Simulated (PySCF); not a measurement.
Ranking problems on computed properties.

Species are written as SMILES; each is one conformer at its optimised geometry, gas phase, non-relativistic unless stated; the electronic structure was computed with PySCF and density fitting.

Dipoles, sizes and rotational constants follow the conformer. The torsions of the flexible species, by atom-mapped SMILES:
- `[CH3:1][P:2]([CH:3]1[CH2:4][CH2:5]1)[CH:6]1[CH2:7][CH2:8]1`: C1–P2–C3–C4 167°, C1–P2–C6–C7 -97°
- `[CH2:1]=[CH:2][O:3][Si@:4]([OH:5])([SiH3:6])[CH2:7][CH3:8]`: C1–C2–O3–Si4 -4°, C2–O3–Si4–O5 174°, O3–Si4–C7–C8 -43°, H–O5–Si4–O3 41°
- `[CH:1]#[C:2][CH2:3][P:4]([CH3:5])[CH:6]([CH3:7])[CH3:8]`: C2–C3–P4–C5 66°, C3–P4–C6–C7 72°
- `[CH3:1][C:2]#[C:3][P:4]([CH2:5][C:6]#[N:7])[C:8]([F:9])([F:10])[F:11]`: C3–P4–C5–C6 171°, C3–P4–C8–F9 -175°
- `[CH3:1][CH2:2][O:3][SiH2:4][N:5]([CH3:6])[C:7]([CH3:8])=[O:9]`: C1–C2–O3–Si4 -63°, C2–O3–Si4–N5 -174°, O3–Si4–N5–C6 0°, Si4–N5–C7–C8 180°
- `[CH2:1]=[CH:2][c:3]1[cH:4][cH:5][cH:6][cH:7][c:8]1[C:9](=[O:10])[F:11]`: C1–C2–C3–C4 0°, C7–C8–C9–O10 180°
- `[CH2:1]=[P:2]1([C@@H:3]([CH3:4])[CH2:5][CH3:6])[CH:7]=[CH:8]1`: C1–P2–C3–C4 170°, P2–C3–C5–C6 -59°

The conformers of `CC(C)C1=CCP(P)C1`, `CC(C)C1=CCPC1` and `C=C(C)P1CCPCC1` aren't listed.

**Question.** Rank by HOMO–LUMO gap, lowest first (PBE0/pcSseg-1 at GFN2-xTB geometries).
A. `CC(C)C1=CCPC1`
B. `CC(C)C1=CCP(P)C1`
C. `N#Cc1ccsc1`
D. `CP(C1CC1)C1CC1`

**Answer.** C (6.16 eV), B (6.59 eV), A (7.12 eV), D (7.84 eV).

**Question.** By how much do the two ends of that ranking differ?

**Answer.** By 1.68 eV, between `CP(C1CC1)C1CC1` and `N#Cc1ccsc1`.

**Question.** Rank by HOMO energy, highest first (PBE0/pcSseg-1 at GFN2-xTB geometries).
A. `C=CO[Si@](O)([SiH3])CC`
B. `CC(N([SiH2]OCC)C)=O`
C. `CC#CP(CC#N)C(F)(F)F`
D. `C=C(C)P1CCPCC1`
E. `C#CCP(C)C(C)C`
F. `N#Cc1ccsc1`

**Answer.** D (-6.49 eV), E (-6.70 eV), A (-6.98 eV), B (-7.32 eV), F (-7.68 eV), C (-7.79 eV).

**Question.** Rank by dipole moment, highest first (PBE0/pcSseg-1 at GFN2-xTB geometries).
A. `C=P1([C@@H](C)CC)C=C1`
B. `CP(C1CC1)C1CC1`
C. `N#CC1=CSC=C1`
D. `C(C)(P(CC#C)C)C`
E. `C=Cc1ccccc1C(=O)F`

**Answer.** C (4.22 D), E (4.03 D), A (2.80 D), D (1.58 D), B (1.23 D).

**Question.** By how much do the two ends of that ranking differ?

**Answer.** By 2.99 D, between `N#Cc1ccsc1` and `CP(C1CC1)C1CC1`.

**Question.** Rank by smallest rotational constant, highest first (GFN2-xTB).
A. `CCO[SiH2]N(C)C(C)=O`
B. `C=CO[Si@](O)([SiH3])CC`
C. `C/C(F)=C(/[O-])F`
D. `C#CCP(C)C(C)C`

**Answer.** C (1.998 GHz), B (0.892 GHz), D (0.817 GHz), A (0.616 GHz).

Cost: 12 timed runs behind this (PBE0/pcSseg-1 NMR shielding; inputs of 9 to 23 atoms) took 13 s to 2.4 min of wall time each (median 47 s), on one thread of various Arm Neoverse and Intel Xeon processors (where recorded). Some hosts were shared with other jobs, which can slow a run.
